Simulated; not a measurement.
## Ligand exchange: HBr + C5H11N → NH3 + C5H9Br

Gas-phase species: HBr (hydrogen bromide), singlet; C5H11N (cyclopentylamine) `NC1CCCC1`, singlet; NH3 (ammonia) `N`, singlet; C5H9Br (bromocyclopentane) `BrC1CCCC1`, singlet. The partners trade Br for NH2: H–Br and C–NH2 bonds give way to H–NH2 and C–Br.

Shapes, held fixed at every level: PBE0-D4/def2-TZVP. Flexible molecules stand in one conformer, not always the lowest. Programs: an electronic-structure code. Electronic energies: no zero-point or thermal term.

(1) Estimate ΔE of this reaction.

Answers

(1) The highest level, CCSD(T)/def2-TZVPP, gives ΔE = -27.0 kJ/mol; the levels span -34.3 to -2.0. The column of differences is taken from that level and isn't an error. No measured value is set beside it here. Relativity is left out for Br. Outer-core shells of Br are correlated, in sets that cover them unevenly.

| level | kind | ΔE (kJ/mol) | less CCSD(T)/def2-TZVPP |
| --- | --- | --- | --- |
| HF/def2-SVP | Hartree–Fock | -2.0 | +25.0 |
| HF/def2-TZVPP | Hartree–Fock | -20.1 | +6.9 |
| SPW92/def2-TZVPP | LDA | -15.7 | +11.3 |
| BHLYP-D4/def2-TZVPP | global hybrid | -24.6 | +2.4 |
| r2SCAN0-D4/def2-TZVPP | global hybrid | -24.6 | +2.4 |
| B2PLYP/def2-TZVPP | double hybrid | -27.6 | -0.6 |
| MP2/def2-TZVPP | perturbation theory | -34.3 | -7.3 |
| CCSD(T)/def2-TZVPP | coupled cluster or CI | -27.0 | 0.0 |

Run times: 27 timed runs behind this (inputs of 2 to 17 atoms) took 0.31 to 99 s of wall time each (median 3.5 s), on 2 threads of AMD EPYC 7R13, plus one NVIDIA H100 GPU for 13 of the runs. The hosts and some GPUs were shared, and the program was a development build.
